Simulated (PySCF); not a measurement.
## Pa(64+): ionisation energy

Pa(64+) [Ar] 3d9 [3d3/2^4 3d5/2^5, M_J = 5/2] → Pa(65+) [Ar] 3d8 [3d3/2^4 3d5/2^4, M_J = 4], as a difference of total energies. Calculation: PySCF 2.14, in an uncontracted even-tempered set (15 s from 21 bohr⁻², ratio 2.8; 13 p from 28 bohr⁻², ratio 2.8; 8 d from 28 bohr⁻², ratio 2.8; 3 f from 99 bohr⁻², ratio 3); the two-component X2C-1e Hamiltonian. Correlated levels: [Ne] frozen; the 72 highest virtual spinors dropped. "Screened" scales the spin-orbit matrix elements by Boettger's factors to mimic the two-electron term; Breit and QED terms are absent.

```
                    method  ionisation energy (eV)
           GHF (spin-free)                  7416.6
          GMP2 (spin-free)                  7418.0
 GHF (screened spin-orbit)                  7345.2
GMP2 (screened spin-orbit)                  7346.6
```

Breit and QED terms and the two-electron picture change are absent.

The spin-free rows relax to the high-spin LS determinant and lack the spin-orbit shift.

The labels give the starting determinants; with spin-orbit coupling the two ends relaxed to ⟨J²⟩ = 8.75, ⟨L²⟩ = 6.16, ⟨S²⟩ = 0.91 and ⟨J²⟩ = 20.00, ⟨L²⟩ = 13.46, ⟨S²⟩ = 1.83.

For comparison: 7341 ± 24 eV (theoretical estimate listed by NIST; NIST Atomic Spectra Database, ionization energies).
